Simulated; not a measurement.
The numbers below are computed, except where a source is named.
Question: Valence configurations of the mendelevium ion Md2+ (all share [Rn]). Level of theory: scalar-relativistic Kohn-Sham, BLYP, spin-polarised, spherical densities, point nucleus; open shells are filled with parallel spins first (spin-orbit coupling, left out, can overturn this in heavy ions) (a radial shooting solver on a logarithmic mesh with Libxc functionals). Order these by energy: 5f12.5 7p0.5; 5f12 7p1; 5f12.5 6d0.5; 5f10.5 7p2.5; 5f11.5 6d1 7p0.5; 5f10.5 6d1 7s1 7p0.5; 5f13; 5f12 7s1; 5f12 6d1; 5f10.5 6d2 7p0.5.

Answer: From the lowest, in eV above it: 5f13 0.000; 5f12.5 6d0.5 3.695; 5f12.5 7p0.5 5.380; 5f12 7s1 5.566; 5f12 6d1 8.020; 5f12 7p1 12.111; 5f11.5 6d1 7p0.5 15.237; 5f10.5 6d1 7s1 7p0.5 26.606; 5f10.5 6d2 7p0.5 27.791; 5f10.5 7p2.5 41.288. NIST lists [Rn] 5f13 as the ground configuration; this level of theory agrees among the configurations tried. The energies are those of spherical high-spin densities, not of single terms.

Cost: 10 timed runs behind this took 0.48 to 0.55 s of wall time each (median 0.53 s), on one thread (processor not recorded).
